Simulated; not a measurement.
Reactions of AlBrFH (`[F][AlH][Br]`).

Isolated molecules relaxed with PBE0-D4/def2-TZVP; ΔE leaves out vibrations. CCSD(T)/CBS adds triple-zeta CCSD(T) − MP2 to the extrapolated MP2 energy (def2 sets, frozen cores). This one scheme is used for every species, atoms too. DFT in def2-TZVPP. No spin–orbit coupling; open shells (•) take unrestricted orbitals. Spin–orbit coupling would lower the free atoms: a little for Cl. For Br, Se outer-core shells are correlated without core-valence functions, so the limit isn't a true one: a few kJ/mol of doubt a bond, and 10 to 20 or more in all where bonds break to atoms. Scalar relativity is left out up to krypton. One conformer a species, not always the lowest.

```csv
reaction,B97M-V (kcal/mol),PBE0-D4 (kcal/mol),revPBE-D4 (kcal/mol)
`[F][AlH][Br]` + `C[SeH]` → `C[Se][AlH][F]` + HBr,11.5,10.4,9.5
`[F][AlH][Br]` + `F[C](F)F`• → `[F][Al][Br]`• + `FC(F)F`,-22.7,-25.8,-25.8
`[F][AlH][Br]` + `N=CO` → `N=[C](O)[AlH][F]` + HBr,42.7,43.0,40.0
`[F][AlH][Br]` + `[OH]`• → `[F][Al][Br]`• + H₂O,-32.3,-38.5,-40.4
`[F][AlH][Br]` + H₂Se → `[F][AlH][SeH]` + HBr,10.2,9.2,8.6
`[F][AlH][Br]` + CH₃NH₂ → `C[NH][AlH][F]` + HBr,15.7,16.8,15.5
`[F][AlH][Br]` + `N=C=O` → `O=C=[N][AlH][F]` + HBr,3.1,4.8,4.9
`[F][AlH][Br]` + Cl• → `[F][Al][Br]`• + HCl,-18.6,-22.5,-24.2
`[F][AlH][Br]` + H• → `[F][Al][Br]`• + H₂,-18.8,-22.1,-25.7
`[F][AlH][Br]` + `[SiH3]`• → `[F][Al][Br]`• + SiH₄,-6.3,-9.6,-10.2
```

(1) Give the CCSD(T)/CBS values in the same order. (Estimate.)

Largest T1 diagnostic: 0.018, for `N=C=O`.

Answers

(1) The calculation gave: 11.0, -25.7, 43.2, -37.8, 9.7, 16.4, 4.2, -19.0, -21.4, -8.5 kcal/mol.

Wall times of runs on species here (2 to 9 atoms): PBE0-D4/def2-TZVPP single point (21 runs), 0.05 to 3 s each; PBE0-D4/def2-TZVP vibrational analysis (21 runs), 0.15 s to 2.2 min each. They ran on 2 to 4 threads of various AMD EPYC and Arm Neoverse processors (where recorded). Some hosts were shared, so the times are rough. The program was a development build.
